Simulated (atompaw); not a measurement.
**Ra: one change to a PAW (atompaw) potential, before and after**

- Element: Ra
- Generator: atompaw 4.2.0.5
- Type: PAW
- Functional: PBE
- Relativity: scalar-relativistic
- Frozen core: [Xe] 4f14 5d10
- Valence charge: 10
- Reference configuration: 6s2 6p6 6d0 7s2 7p0
- Partial waves: 6s (bound): rc 2.85 bohr; 7s (bound): rc 3.00 bohr; 6p (bound): rc 2.65 bohr; 7p (bound, empty): rc 3.00 bohr; 6d (bound, empty): rc 3.00 bohr; 6d channel at 0.25 Ry: rc 3.00 bohr
- Local potential: bessel scheme, radius 2.75 bohr
- Core correction: smooth core density matched at 2.35 bohr
- Augmentation charge: gaussian compensation charge, radius 2.40 bohr; PAW radius 3.00 bohr; waves and projectors: custom polynom2 7 10 vanderbiltortho

Change: wave 6s (bound): rc 2.85 bohr becomes 6s (bound): rc 2.64 bohr.

Cutoffs: the cutoffs (Ry, on a coarse ladder) from which the occupation-weighted sum of valence levels, in a spherical-Bessel basis at the reference potential, stays within 10 and 1 mRy of its value at 400 Ry; they do not see the model core or the augmentation charge, which bear on the density cutoff.

Problem. What does the change do?

Solution. The potential gets neither clearly harder nor softer (25 Ry and 55 Ry → 25 Ry and 55 Ry); a bound ghost appears in s, which as a rule spoils a file.

| quantity | base | changed |
| --- | --- | --- |
| cutoff, loose | 25 Ry | 25 Ry |
| cutoff, tight | 55 Ry | 55 Ry |
| loose cutoff by channel (10 mRy a level) | s 8 Ry, p 12 Ry | s 10 Ry, p 12 Ry |
| bound ghosts | none | s |
| s: phases at 3.02 bohr within 0.05 rad from the reference energy up to (Ry; the scan ends near 5) | 0.2 | -0.2 |
| p: phases at 3.02 bohr within 0.05 rad from the reference energy up to (Ry; the scan ends near 5) | 0.4 | 0.4 |
| d: phases at 3.02 bohr within 0.05 rad from the reference energy up to (Ry; the scan ends near 5) | 3.8 | 3.8 |
| lowest overlap eigenvalue by channel | s 0.67, p 0.54, d 0.91 | s 0.62, p 0.54, d 0.91 |

 A true bound ghost makes a file unfit for plane-wave use even where its test errors are small: the radial tests pick states by their node count and pass the ghost by. The cutoffs see the waves, projectors and local potential, not the compensation charge or the core.

Of two timed runs behind this, the shorter took 9.3 s of wall time and the longer 9.8 s, on one thread (processor not recorded).
